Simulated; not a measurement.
The gradient vanishes at this geometry of ZrH4 (point group D4h).

```xyz
5

Zr     0.0000     0.0000     0.0000
H      1.9349     0.0000     0.0000
H      0.0000     1.9349     0.0000
H     -1.9349     0.0000     0.0000
H      0.0000    -1.9349     0.0000
```
Charge 0, spin multiplicity 1.

Q: A frequency calculation with PBE/def2-TZVP with def2 ECPs, restricted follows. What does it show?

A: Saddle of order 4, 2184i, 1478i, 1166i, 1166i cm⁻¹. Modes (cm⁻¹): 2184i, 1478i, 1166i, 1166i, 615, 1354, 1354, 1619, 1662. The lowest imaginary mode moves mainly H2, H3, H4, H5. Stepping along it and relaxing lowers the energy by 75.7 kcal/mol: the bonds are kept, in a shape that is tetrahedral (that point against this one: H–Zr 1.85 against 1.93 Å; sorted bond angles differing by up to 71°), and the point group is then Td (minimum).
